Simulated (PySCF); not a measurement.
In(H)(F)2(NH3) (F₂H₄InN), SMILES N.[InH]([F])[F] (of its parts, which are bonded in the computed structure), neutral, multiplicity 1. Atoms are numbered in the order given.

```xyz
8

In     0.3289    -0.2700     0.0000
H      1.0772    -1.8043     0.0000
F      0.2094     0.9027     1.5995
F      0.2094     0.9027    -1.5995
N     -1.9978    -0.1575     0.0000
H     -2.1679     0.4194    -0.8286
H     -2.6406    -0.9498     0.0000
H     -2.1679     0.4194     0.8286
```

Geometry: B3LYP-D3(BJ)/def2-SVP. The def2 effective core potentials stand for the cores of In; spin–orbit coupling is left out.

These are B3LYP-D3(BJ)/def2-SVP run with PySCF 2.14.0 values and carry that method's errors.

Frequencies are harmonic and unscaled.

| mode | ν (cm⁻¹) | IR (km/mol) | Raman (Å⁴/amu) | depolarisation | moving atoms (share of kinetic energy) |
|---|---|---|---|---|---|
| 1 | 59 | 3.6 | 0.6 | 0.75 | F 45 %, N 28 %, H 23 % |
| 2 | 117 | 33.1 | 1.5 | 0.73 | F 50 %, N 20 %, H 18 %, In 12 % |
| 3 | 148 | 20.4 | 0.7 | 0.75 | F 86 %, In 12 % |
| 4 | 196 | 0.3 | 0.1 | 0.75 | H 95 % |
| 5 | 322 | 24.2 | 0.8 | 0.06 | N 64 %, H 19 %, In 15 % |
| 6 | 418 | 84.5 | 19.0 | 0.75 | H 92 % |
| 7 | 431 | 69.5 | 15.8 | 0.71 | H 90 % |
| 8 | 568 | 42.2 | 1.7 | 0.40 | H 77 %, N 13 %, F 10 % |
| 9 | 573 | 1.3 | 4.7 | 0.75 | F 59 %, H 29 % |
| 10 | 579 | 61.1 | 7.2 | 0.05 | F 79 %, In 11 % |
| 11 | 602 | 110.3 | 0.7 | 0.75 | H 56 %, F 24 %, N 10 %, In 9 % |
| 12 | 1130 | 178.8 | 0.6 | 0.61 | H 83 %, N 17 % |
| 13 | 1597 | 27.0 | 7.9 | 0.75 | H 95 % |
| 14 | 1637 | 21.1 | 6.3 | 0.74 | H 95 % |
| 15 | 1847 | 100.3 | 179.3 | 0.20 | H 99 % |
| 16 | 3446 | 19.1 | 94.3 | 0.00 | H 98 % |
| 17 | 3564 | 63.1 | 31.3 | 0.75 | H 92 %, N 8 % |
| 18 | 3599 | 43.9 | 59.7 | 0.63 | H 92 %, N 8 % |
